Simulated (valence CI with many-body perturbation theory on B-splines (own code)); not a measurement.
## Db⁷²⁺: electric-dipole lines

Level of theory: configuration interaction combined with many-body perturbation theory (CI+MBPT): five valence electrons over a frozen Dirac-Fock core [Ar] 3d10, radial functions for each j: 11 s, 11 p, 10 d, 8 f, 5 g, 2 h, with the one-electron correlation potential Σ1, the two-electron term Σ2, the three-electron term Σ3, Breit, model QED; selected CI, second order for the rest, scaled by the run's own slope (own B-spline code, finite nucleus).

No measured spectrum was set against this ion. As an estimate, large intervals hold to a few tenths of a per cent, small ones and those within an open d or f shell to about a per cent. Among the levels kept, up to 2200 cm⁻¹ of a level comes from second order outside the variational space, and about a tenth of that is noise between levels of different J, which matters for small intervals.

Lines 1 to 50 of 576 in falling wavelength, among levels below 134.12 Ry, chosen from the strongest by gf and those to the six lowest levels. Wavelengths and rates use the calculated energies. Electric multipoles are in the length gauge, E1 and E2 with the static RPA response of the core. Weak lines are less certain than strong ones. Lines between different terms over intervals too small for the method are left out, as are lines whose strength nearly cancels. Where a level lies close to another of its J and parity, the split of strength between their lines is uncertain. The highest levels of a list are the least certain.

Levels are named by their leading jj configuration (3d3/2^4 stands for four electrons in 3d with j = 3/2), which in mixed levels can hold well under half, so a name can repeat and another be missing. Letters in brackets count levels of one name in rising energy.

```tsv
λ vac (Å)	Upper	Lower	A (s⁻¹)	S (a.u.) with core polarisation	S without
78.56	(4s 4p1/2^2 4d3/2^2) J=5/2	(4s^2 4p1/2 4d3/2^2) J=3/2	2.32e+10	3.33e-02	3.50e-02
76.59	(4s 4p1/2^2 4d3/2 4f5/2) J=9/2	(4s^2 4p1/2 4d3/2 4f5/2) J=7/2 [b]	2.72e+10	6.03e-02	6.33e-02
74.69	(4s 4p1/2^2 4p3/2 4d3/2) J=7/2	(4s^2 4p1/2 4p3/2 4d3/2) J=5/2 [b]	2.43e+10	4.00e-02	4.20e-02
73.77	(4s 4p1/2^2 4d3/2 4f5/2) J=7/2 [b]	(4s^2 4p1/2 4d3/2 4f5/2) J=5/2 [b]	3.08e+10	4.88e-02	5.13e-02
73.56	(4s 4p1/2^2 4d3/2 4d5/2) J=9/2	(4s^2 4p1/2 4p3/2 4f5/2) J=7/2 [b]	2.42e+10	4.76e-02	5.00e-02
72.28	(4s 4p1/2 4p3/2^2 4d3/2) J=9/2	(4s^2 4p3/2^2 4d3/2) J=7/2	3.31e+10	6.17e-02	6.49e-02
70.12	(4s 4p1/2^2 4p3/2 4f5/2) J=9/2	(4s^2 4p1/2 4p3/2 4f5/2) J=7/2 [c]	3.67e+10	6.24e-02	6.55e-02
69.44	(4s 4p1/2^2 4p3/2 4d5/2) J=9/2	(4s^2 4p1/2 4p3/2 4d5/2) J=9/2	2.67e+10	4.41e-02	4.63e-02
68.65	(4s 4p1/2^2 4p3/2 4f7/2) J=11/2	(4s^2 4p1/2 4p3/2 4f7/2) J=11/2	2.99e+10	5.73e-02	6.01e-02
68.09	(4s 4p1/2^2 4p3/2 4d5/2) J=7/2 [a]	(4s^2 4p1/2 4p3/2 4d5/2) J=5/2 [b]	2.30e+10	2.87e-02	3.02e-02
67.94	(4s 4p1/2^2 4d5/2^2) J=9/2	(4s^2 4p1/2 4d5/2^2) J=9/2	2.95e+10	4.57e-02	4.80e-02
67.92	(4s 4p1/2^2 4d3/2 4f5/2) J=5/2 [a]	(4s^2 4p1/2 4d3/2 4f5/2) J=3/2 [a]	3.27e+10	3.03e-02	3.18e-02
67.51	(4s 4p1/2^2 4p3/2^2) J=5/2	(4s^2 4p1/2 4p3/2^2) J=5/2	3.01e+10	2.74e-02	2.88e-02
67.29	(4s 4p1/2^2 4p3/2 4f7/2) J=9/2 [a]	(4s^2 4p1/2 4p3/2 4f7/2) J=9/2 [b]	2.44e+10	3.67e-02	3.85e-02
67.08	(4s 4p1/2^2 4d5/2^2) J=9/2	(4s^2 4p1/2 4d5/2^2) J=7/2	4.84e+10	7.21e-02	7.57e-02
66.80	(4s 4p1/2^2 4p3/2 4f7/2) J=9/2 [a]	(4s^2 4p1/2 4p3/2 4f7/2) J=7/2 [b]	2.55e+10	3.75e-02	3.93e-02
66.46	(4s 4p1/2^2 4d3/2^2) J=3/2	(4s^2 4p1/2 4d3/2^2) J=5/2	6.15e+10	3.57e-02	3.75e-02
66.19	(4s 4p1/2^2 4d5/2^2) J=5/2	(4s^2 4p1/2 4d5/2^2) J=5/2	3.71e+10	3.18e-02	3.34e-02
66.15	(4s 4p1/2^2 4p3/2 4f7/2) J=11/2	(4s^2 4p1/2 4p3/2 4f7/2) J=9/2 [a]	5.60e+10	9.59e-02	1.01e-01
66.12	(4s 4p1/2^2 4p3/2 4f5/2) J=9/2	(4s^2 4p1/2 4p3/2 4f5/2) J=9/2	3.52e+10	5.03e-02	5.28e-02
65.90	(4s 4p1/2^2 4d3/2 4f5/2) J=3/2 [b]	(4s^2 4p1/2 4d3/2 4f5/2) J=1/2	4.60e+10	2.60e-02	2.73e-02
65.87	(4s 4p1/2^2 4p3/2 4d5/2) J=9/2	(4s^2 4p1/2 4p3/2 4d5/2) J=7/2 [a]	4.82e+10	6.79e-02	7.14e-02
65.67	(4s 4p1/2^2 4d5/2^2) J=5/2	(4s^2 4p1/2 4d5/2^2) J=3/2	4.12e+10	3.45e-02	3.63e-02
65.59	(4s 4p1/2^2 4p3/2 4d5/2) J=5/2 [a]	(4s^2 4p1/2 4p3/2 4d5/2) J=5/2 [a]	3.75e+10	3.14e-02	3.29e-02
65.55	(4s 4p1/2^2 4p3/2 4f7/2) J=7/2 [a]	(4s^2 4p1/2 4p3/2 4f7/2) J=5/2 [a]	4.17e+10	4.64e-02	4.87e-02
65.35	(4s 4p1/2^2 4p3/2 4f7/2) J=7/2 [a]	(4s^2 4p1/2 4p3/2 4f7/2) J=7/2 [a]	2.76e+10	3.04e-02	3.20e-02
65.27	(4s 4p1/2^2 4p3/2 4f7/2) J=9/2 [a]	(4s^2 4p1/2 4p3/2 4f7/2) J=7/2 [a]	2.69e+10	3.69e-02	3.88e-02
65.10	(4s 4p1/2^2 4d3/2 4d5/2) J=7/2 [a]	(4s^2 4p1/2 4d3/2 4d5/2) J=7/2	3.77e+10	4.10e-02	4.31e-02
65.09	(4s 4p1/2^2 4d3/2 4d5/2) J=5/2 [a]	(4s^2 4p1/2 4d3/2 4d5/2) J=5/2	3.22e+10	2.63e-02	2.76e-02
65.08	(4s 4p1/2^2 4p3/2 4d3/2) J=5/2 [a]	(4s^2 4p1/2 4p3/2 4d3/2) J=5/2 [a]	3.76e+10	3.07e-02	3.22e-02
65.06	(4s 4p1/2^2 4p3/2 4f7/2) J=3/2	(4s^2 4p1/2 4p3/2 4f7/2) J=5/2 [b]	6.54e+10	3.55e-02	3.73e-02
65.05	(4s 4p1/2^2 4p3/2 4f5/2) J=7/2 [a]	(4s^2 4p1/2 4p3/2 4f5/2) J=7/2 [a]	2.91e+10	3.16e-02	3.32e-02
65.05	(4s 4p1/2^2 4p3/2 4d3/2) J=7/2	(4s^2 4p1/2 4p3/2 4d3/2) J=7/2	3.91e+10	4.25e-02	4.46e-02
65.02	(4s 4p1/2^2 4p3/2 4f5/2) J=7/2 [a]	(4s^2 4p1/2 4p3/2 4f5/2) J=5/2 [a]	2.45e+10	2.66e-02	2.79e-02
64.80	(4s 4p1/2^2 4d3/2 4f5/2) J=5/2 [a]	(4s^2 4p1/2 4d3/2 4f5/2) J=5/2 [a]	4.71e+10	3.80e-02	3.98e-02
64.77	(4s 4p1/2 4p3/2^3) J=5/2	(4s^2 4p3/2^3) J=3/2	4.84e+10	3.90e-02	4.09e-02
64.75	(4s 4p1/2^2 4p3/2 4f5/2) J=5/2 [a]	(4s^2 4p1/2 4p3/2 4f5/2) J=7/2 [a]	3.10e+10	2.50e-02	2.62e-02
64.74	(4s 4p1/2^2 4p3/2^2) J=5/2	(4s^2 4p1/2 4p3/2^2) J=3/2	4.28e+10	3.44e-02	3.62e-02
64.51	(4s 4p1/2^2 4p3/2 4d5/2) J=5/2 [a]	(4s^2 4p1/2 4p3/2 4d5/2) J=3/2 [a]	4.78e+10	3.80e-02	3.99e-02
64.43	(4s 4p1/2^2 4d5/2^2) J=1/2	(4s^2 4p1/2 4d5/2^2) J=1/2	9.93e+10	2.62e-02	2.75e-02
64.43	(4s 4p1/2^2 4d3/2 4d5/2) J=9/2	(4s^2 4p1/2 4d3/2 4d5/2) J=9/2	4.06e+10	5.36e-02	5.62e-02
63.81	(4s 4p1/2^2 4d3/2 4f5/2) J=7/2 [a]	(4s^2 4p1/2 4d3/2 4f5/2) J=9/2	4.87e+10	5.00e-02	5.24e-02
63.58	(4s 4p1/2^2 4p3/2 4f5/2) J=7/2 [b]	(4s^2 4p1/2 4p3/2 4f5/2) J=7/2 [c]	2.55e+10	2.59e-02	2.72e-02
63.57	(4s 4p1/2^2 4d3/2 4f5/2) J=7/2 [a]	(4s 4p1/2^2 4p3/2 4f7/2) J=9/2 [b]	2.82e+10	2.86e-02	3.00e-02
63.45	(4s 4p1/2 4p3/2^2 4d3/2) J=5/2 [c]	(4s^2 4p3/2^2 4d3/2) J=5/2	3.95e+10	2.99e-02	3.14e-02
63.45	(4s 4p1/2 4p3/2^2 4d3/2) J=7/2 [c]	(4s^2 4p3/2^2 4d3/2) J=7/2	5.25e+10	5.30e-02	5.57e-02
63.35	(4s 4p1/2^2 4d3/2^2) J=5/2	(4s^2 4p1/2 4d3/2^2) J=5/2	5.52e+10	4.16e-02	4.36e-02
62.93	(4s 4p1/2^2 4p3/2^2) J=1/2	(4s^2 4p1/2 4p3/2^2) J=1/2	9.64e+10	2.37e-02	2.49e-02
62.78	(4s 4p1/2^2 4d3/2 4f5/2) J=5/2 [b]	(4s^2 4p1/2 4d3/2 4f5/2) J=7/2 [a]	6.45e+10	4.73e-02	4.96e-02
62.63	(4s 4p1/2^2 4p3/2 4d5/2) J=3/2 [b]	(4s^2 4p1/2 4p3/2 4d5/2) J=3/2 [b]	5.62e+10	2.73e-02	2.86e-02
```

Cost: the calculation behind this took 5.2 min on one thread of Intel Xeon Platinum 8488C (Sapphire Rapids). The host was shared with other jobs, which can slow a run.
